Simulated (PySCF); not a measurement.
# Static response to an electric field

Zr(C5H4OH)Cl3, C5H5Cl3OZr (singlet state).
Structure used (PBE0-D3(BJ)/def2-SVP), in Å, numbered top down from 1:
```xyz
15
C5H5Cl3OZr angstrom
Zr    -0.024    0.261   -1.387
C      0.392   -0.918    0.835
O      0.926   -2.142    0.895
C      1.159    0.273    0.803
C      0.254    1.371    0.784
C     -1.061    0.858    0.764
C     -0.982   -0.559    0.763
H      0.396   -2.751    0.361
H      2.246    0.321    0.816
H      0.533    2.425    0.778
H     -1.979    1.442    0.731
H     -1.821   -1.254    0.736
Cl     1.864    1.300   -2.331
Cl    -1.892    1.296   -2.377
Cl    -0.044   -1.998   -2.128
```

Level: B3LYP/def2-SVPD (PySCF), static field, nuclei fixed, core orbitals frozen in the response. The polarisability tensor in these axes (au):

```
x   135.26  -1.08   1.69
y    -1.08 141.06  -5.12
z     1.69  -5.12 136.87
```

Q: Diagonalise the tensor; give its mean and Δα, where Δα² is half the sum of the squared differences of the eigenvalues.

A: Principal values 133.09, 135.24 and 144.86 au; mean 137.73 au = 20.41 Å³ = 22.71 × 10⁻⁴⁰ C²·m²/J; Δα = 10.85 au (8 % of the mean).

Q: What is the dipole moment, and where does it point?

A: (-0.97, 0.08, 3.46) D, 3.59 D in size, pointing from the negative to the positive side. Measured along this direction, the outermost atoms are Cl13 at the negative end and H11 and H12 at the positive end.

Q: What would n − 1 = 2πNα be for an ideal gas of these molecules at 400 K and 1 atm, electronic part alone?

A: N = p/kT = 1.8347 × 10¹⁹ cm⁻³, so n − 1 = 2π × N × 20.41 × 10⁻²⁴ cm³ = 2353 × 10⁻⁶ at long wavelengths, for an ideal gas.

Q: What depolarisation ratio follows for Rayleigh scattering of linearly polarised light, taking the static tensor?

A: ρ = 3Δα²/(45ᾱ² + 4Δα²) = 353.1/(853658 + 470.7) = 0.000413.

Q: Along which axes do the principal values lie, and how far do the nuclei extend along each?

A: Largest value along (-0.19, 0.81, -0.56), where the nuclei span 5.23 Å; middle along (0.90, 0.37, 0.23), 4.26 Å; least along (-0.39, 0.46, 0.80), 4.62 Å. The strongest response lies along the longest span, while the other two are in reverse order.

Q: How large is μ²/3kT at 250 K beside α?

A: In Gaussian units μ²/3kT = 124.57 Å³ against 20.41 Å³, a ratio of 6.10; the Debye molar polarisation (4π/3)N_A(α + μ²/3kT) is 365.7 cm³/mol, leaving out the vibrational part.

Q: Estimate the molar refractivity from the static electronic polarisability.

A: Lorentz–Lorenz: R = (4π/3)N_A α = 2.5225 cm³/(mol·Å³) × 20.41 Å³ = 51.5 cm³/mol, in the limit of long wavelengths.

Isolated species at its PBE0-D3(BJ)/def2-SVP geometry, gas phase. Atoms past krypton carry effective core potentials; spin–orbit coupling is left out.

Run time: the TDDFT B3LYP/def2-SVPD run behind this (15 atoms in its input) needed 15 min of wall time on one thread of Intel Xeon at 2.5 GHz, with a peak memory of 1.5 GiB. The host was shared with other jobs.
